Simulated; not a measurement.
## Ligand exchange: Si(CH3)Cl3 + GeH(CH3)2(SiH3) → Si(CH3)(SiH3)Cl2 + GeH(CH3)2Cl

Gas-phase species: Si(CH3)Cl3, singlet; GeH(CH3)2(SiH3), singlet; Si(CH3)(SiH3)Cl2, singlet; GeH(CH3)2Cl, singlet. The partners trade Cl for SiH3: Si–Cl and Ge–SiH3 bonds give way to Si–SiH3 and Ge–Cl.

Shapes, held fixed at every level: PBE0-D4/def2-TZVP. Programs: an electronic-structure code. Electronic energies: no zero-point or thermal term.

| level | kind | ΔE (kJ/mol) | less CCSD(T)/def2-TZVPP |
| --- | --- | --- | --- |
| PBE-D4/def2-TZVPP | GGA | +22.8 | -2.1 |
| r2SCAN-D4/def2-TZVPP | meta-GGA | +25.3 | +0.4 |
| B3LYP-D4/def2-TZVPP | global hybrid | +21.8 | -3.1 |
| wB97M-V/def2-TZVPP | range-separated hybrid | +27.3 | +2.4 |
| wB97X-V/def2-TZVPP | range-separated hybrid | +21.4 | -3.5 |
| MP2/def2-TZVPP | perturbation theory | +28.9 | +4.0 |
| CCSD/def2-TZVPP | coupled cluster or CI | +23.9 | -1.0 |
| CCSD(T)/def2-TZVPP | coupled cluster or CI | +24.9 | 0.0 |

The highest level, CCSD(T)/def2-TZVPP, gives ΔE = +24.9 kJ/mol; the levels span +21.4 to +28.9. The column of differences is taken from that level and isn't an error. No measured value is set beside it here. Relativity is left out for Ge. Outer-core shells of Ge are correlated, in sets that cover them unevenly.

Time and hardware: 27 timed runs behind this (inputs of 8 to 14 atoms) needed 2 s to 3.5 min of wall time each (median 6.5 s), on 2 to 4 threads of AMD EPYC 7R13 or Arm Neoverse V2 (where recorded), plus one NVIDIA H100 GPU for 6 of the runs. Some hosts and some GPUs were shared, so the times are rough. The program was a development build.
